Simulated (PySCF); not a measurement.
C$_{3}$H$_{4}$BCl (SMILES C#CB(C)Cl), singlet, geometry from GFN2-xTB; PySCF with HF/6-31G, IEF-PCM(dichloromethane).

PySCF was given this input:
```python
from pyscf import gto, scf, solvent

mol = gto.M(
    atom='''
B     0.24202355   -0.13325459    0.18816859
C    -1.02470511   -0.90421260   -0.10276437
C    -2.04182611   -1.50407499   -0.34236790
H    -2.92796345   -2.03199848   -0.54872117
Cl    0.38612487    1.45107517   -0.45244876
C     1.40856061   -0.77435029    1.03991355
H     2.16414063   -0.05552057    1.34526076
H     1.90975251   -1.54658759    0.45583513
H     1.02765348   -1.27207121    1.92972349
''',
    basis='6-31g',
    verbose=4,
)

mf = scf.RHF(mol)
mf = mf.PCM()
mf.with_solvent.method = 'IEF-PCM'
mf.with_solvent.eps = 8.93
mf.kernel()
mf.analyze()
```

Problem. Write the output that PySCF gives for this input, abridged.

Solution. 
```
PySCF version 2.14.0

[INPUT] verbose = 4
[INPUT] num. atoms = 9
[INPUT] num. electrons = 44
[INPUT] charge = 0
[INPUT] spin (= nelec alpha-beta = 2S) = 0
[INPUT] symmetry False subgroup None
[INPUT] Mole.unit = angstrom
[INPUT] Symbol           X                Y                Z      unit          X                Y                Z       unit  Magmom
[INPUT]  1 B      0.242023550000  -0.133254590000   0.188168590000 AA    0.457358225195  -0.251814679941   0.355587100346 Bohr   0.0
[INPUT]  2 C     -1.024705110000  -0.904212600000  -0.102764370000 AA   -1.936412016342  -1.708714172381  -0.194196514663 Bohr   0.0
[INPUT]  3 C     -2.041826110000  -1.504074990000  -0.342367900000 AA   -3.858492141886  -2.842289801908  -0.646981564842 Bohr   0.0
[INPUT]  4 H     -2.927963450000  -2.031998480000  -0.548721170000 AA   -5.533049023237  -3.839920612732  -1.036932730051 Bohr   0.0
[INPUT]  5 Cl     0.386124870000   1.451075170000  -0.452448760000 AA    0.729670254183   2.742134657457  -0.855004241799 Bohr   0.0
[INPUT]  6 C      1.408560610000  -0.774350290000   1.039913550000 AA    2.661793782750  -1.463309972578   1.965151802724 Bohr   0.0
[INPUT]  7 H      2.164140630000  -0.055520570000   1.345260760000 AA    4.089633085744  -0.104918671580   2.542174402524 Bohr   0.0
[INPUT]  8 H      1.909752510000  -1.546587590000   0.455835130000 AA    3.608909209601  -2.922626972751   0.861403553656 Bohr   0.0
[INPUT]  9 H      1.027653480000  -1.272071210000   1.929723490000 AA    1.941983628156  -2.403866197844   3.646648892240 Bohr   0.0

nuclear repulsion = 167.552642777774
number of shells = 35
number of NR pGTOs = 150
number of NR cGTOs = 57
basis = 6-31g
ecp = {}

******** <class 'pyscf.solvent._attach_solvent.PCMRHF'> ********
method = PCMRHF
initial guess = minao
damping factor = 0
level_shift factor = 0
DIIS = <class 'pyscf.scf.diis.CDIIS'>
diis_start_cycle = 1
diis_space = 8
diis_damp = 0
SCF conv_tol = 1e-09
SCF conv_tol_grad = None
SCF max_cycles = 50
direct_scf = True
direct_scf_tol = 1e-13
******** <class 'pyscf.solvent.pcm.PCM'> (In testing) ********

WARN: PCM is an experimental feature. It is still in testing.
Features and APIs may be changed in the future.

lebedev_order = 29 (302 grids per sphere)
eps = 8.93
frozen = False
Set gradient conv threshold to 3.16228e-05
Initial guess from minao.
PCM E_diel = -0.000196998591419385
Solvent Energy = -0.000196998591419385
init E= -600.954890152216
  HOMO = -0.290881591104061  LUMO = 0.00471631432732678  gap/eV = 8.04363
PCM E_diel = -0.00747221947375058
Solvent Energy = -0.00747221947375058
cycle= 1 E= -599.976750832362  delta_E= 0.978  |g|= 0.352  |ddm|= 2.82
  HOMO = -0.416501788692738  LUMO = 0.0476428051507238  gap/eV = 12.63002
PCM E_diel = -0.00530228648693953
Solvent Energy = -0.00530228648693953
cycle= 2 E= -600.025867372125  delta_E= -0.0491  |g|= 0.0952  |ddm|= 0.867
  HOMO = -0.4050583294569  LUMO = 0.0788801921676372  gap/eV = 13.16864
PCM E_diel = -0.00559178620452346
Solvent Energy = -0.00559178620452346
cycle= 3 E= -600.029522821419  delta_E= -0.00366  |g|= 0.0289  |ddm|= 0.256
  HOMO = -0.405885741900494  LUMO = 0.0766671175949947  gap/eV = 13.13093
PCM E_diel = -0.00549551847915121
Solvent Energy = -0.00549551847915121
cycle= 4 E= -600.029918488644  delta_E= -0.000396  |g|= 0.00522  |ddm|= 0.0829
  HOMO = -0.406389921717804  LUMO = 0.0763661618748013  gap/eV = 13.13646
PCM E_diel = -0.00550420496474509
Solvent Energy = -0.00550420496474509
cycle= 5 E= -600.02994087848  delta_E= -2.24e-05  |g|= 0.00275  |ddm|= 0.0137
  HOMO = -0.406356844696652  LUMO = 0.0765170222755007  gap/eV = 13.13967
PCM E_diel = -0.0055100044509551
Solvent Energy = -0.0055100044509551
cycle= 6 E= -600.029948688653  delta_E= -7.81e-06  |g|= 0.00152  |ddm|= 0.00665
  HOMO = -0.406320642788888  LUMO = 0.0767502947628982  gap/eV = 13.14503
PCM E_diel = -0.00550604152340032
Solvent Energy = -0.00550604152340032
cycle= 7 E= -600.0299519704  delta_E= -3.28e-06  |g|= 0.000815  |ddm|= 0.00364
  HOMO = -0.406376677037493  LUMO = 0.0767654242551852  gap/eV = 13.14697
PCM E_diel = -0.00550637682286061
Solvent Energy = -0.00550637682286061
cycle= 8 E= -600.029953295228  delta_E= -1.32e-06  |g|= 0.000296  |ddm|= 0.00312
  HOMO = -0.406420610576695  LUMO = 0.0767486136233693  gap/eV = 13.14770
PCM E_diel = -0.0055062109014329
Solvent Energy = -0.0055062109014329
cycle= 9 E= -600.029953402458  delta_E= -1.07e-07  |g|= 9.29e-05  |ddm|= 0.000951
  HOMO = -0.406426312799751  LUMO = 0.0767566274021736  gap/eV = 13.14808
PCM E_diel = -0.00550637283412336
Solvent Energy = -0.00550637283412336
cycle= 10 E= -600.029953412734  delta_E= -1.03e-08  |g|= 2.32e-05  |ddm|= 0.000378
  HOMO = -0.406430308033543  LUMO = 0.0767522086164762  gap/eV = 13.14807
PCM E_diel = -0.00550650241306523
Solvent Energy = -0.00550650241306523
cycle= 11 E= -600.029953413119  delta_E= -3.84e-10  |g|= 4.18e-06  |ddm|= 7.98e-05
  HOMO = -0.40643060790257  LUMO = 0.0767527533328007  gap/eV = 13.14809
PCM E_diel = -0.00550653084602641
Solvent Energy = -0.00550653084602641
Extra cycle  E= -600.029953413134  delta_E= -1.57e-11  |g|= 1.65e-06  |ddm|= 1.15e-05
converged SCF energy = -600.029953413134
**** SCF Summaries ****
Total Energy =                        -600.029953413134194
Nuclear Repulsion Energy =             167.552642777773571
One-electron Energy =                -1156.371489712832499
Two-electron Energy =                  388.794400052770754
Two-electron Coulomb Energy =          437.206623637727944
DFT Exchange-Correlation Energy =      -48.412223584957189
HOMO-LUMO gap [eV] =                    13.148088961016780
**** MO energy ****
MO #1   energy= -104.814645855348  occ= 2
MO #2   energy= -11.2607966694188  occ= 2
MO #3   energy= -11.2325244722583  occ= 2
MO #4   energy= -11.2046441703153  occ= 2
MO #5   energy= -10.5608828225659  occ= 2
MO #6   energy= -8.02931350460502  occ= 2
MO #7   energy= -8.02572586694905  occ= 2
MO #8   energy= -8.02512414437635  occ= 2
MO #9   energy= -7.68218248766122  occ= 2
MO #10  energy= -1.13806937057869  occ= 2
MO #11  energy= -1.04537596336219  occ= 2
MO #12  energy= -0.959531732773621 occ= 2
MO #13  energy= -0.77521772964616  occ= 2
MO #14  energy= -0.698661193416066 occ= 2
MO #15  energy= -0.607117483268985 occ= 2
MO #16  energy= -0.559449494093309 occ= 2
MO #17  energy= -0.548550190828456 occ= 2
MO #18  energy= -0.525881103966401 occ= 2
MO #19  energy= -0.489681759755549 occ= 2
MO #20  energy= -0.445623307458788 occ= 2
MO #21  energy= -0.415788288506263 occ= 2
MO #22  energy= -0.40643060790257  occ= 2
MO #23  energy= 0.0767527533328007 occ= 0
MO #24  energy= 0.183831402884347  occ= 0
MO #25  energy= 0.256698141853582  occ= 0
MO #26  energy= 0.268741002079913  occ= 0
MO #27  energy= 0.282162532866318  occ= 0
MO #28  energy= 0.306903354143885  occ= 0
MO #29  energy= 0.343582824994712  occ= 0
MO #30  energy= 0.348158528639846  occ= 0
 ** Mulliken pop on meta-lowdin orthogonal AOs  **
 ** Mulliken pop  **
 ** Mulliken atomic charges  **
charge of    0B =      0.21867
charge of    1C =     -0.15034
charge of    2C =     -0.11948
charge of    3H =      0.19236
charge of    4Cl =     -0.10323
charge of    5C =     -0.41499
charge of    6H =      0.11587
charge of    7H =      0.13365
charge of    8H =      0.12749
Dipole moment(X, Y, Z, Debye): -0.68151, -2.53106,  0.71631
```
